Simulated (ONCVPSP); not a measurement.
Pseudopotential generation for niobium (Nb): ONCV, PBE, fully relativistic.

Nb (Z = 41), optimised norm-conserving Vanderbilt (ONCV), made with ONCVPSP 4.0.1 (PBE, fully relativistic). Core [Ar] 3d10, reference 4s2 4p6 4d4 5s1. Waves: 4s+5s: rc 2.15 bohr, ncon 4, nbas 8, qcut 4.2 1/bohr, 2 projectors; 4p: rc 1.95 bohr, ncon 3, nbas 8, qcut 7.6 1/bohr, 3 projectors, debl 0.6 Ha; 4d: rc 2.85 bohr, ncon 3, nbas 8, qcut 4.9 1/bohr, 3 projectors, debl 3.1 Ha. Local part: polynomial inside 1.85 bohr (lpopt 5, dvloc0 0 Ha). Core correction: polynomial model core, fcfact 0.55.

Open shells are filled in proportion to 2j + 1.

In the p channel the program set the typed energies aside and used -1.244, 0.250, 0.850 Ha (j = l + 1/2; the other j can differ).

All-electron outer shells of the reference configuration (PBE, scalar-relativistic, ld1.x):

| shell | level (eV) | outermost node (bohr) | outermost maximum (bohr) |
| --- | --- | --- | --- |
| 3d | -196.29 | – | 0.33 |
| 4s | -58.39 | 0.53 | 1.04 |
| 4p | -34.52 | 0.54 | 1.12 |
| 5s | -3.98 | 1.41 | 3.08 |
| 4d | -3.04 | 0.55 | 1.49 |

Results:

| Item | Value |
| --- | --- |
| Cutoffs needed | 11 Ha and 14 Ha (the cutoffs (Ha) at which the residual kinetic energy of the hardest occupied pseudo-wave falls to 1 and 0.1 mHa per electron) The cutoffs count occupied waves only; projector 3 of the d channel, the hardest unoccupied one, needs 46 Ha at the loose tolerance. |
| Ghost test | ghosts flagged at negative energy: d5/2 at -8.8 eV; GHOST(+) flagged for d3/2 at 78.8 eV; a true bound ghost makes a file unfit for plane-wave use |
| Configuration tests | 1 of 4 tests not solved or not reliable |
| rms error of d²Exc/dni dnj | 7.24 mHa without and 2.89 mHa with the model core |

Generation and tests took about 7.8 s on one core of a shared server CPU.
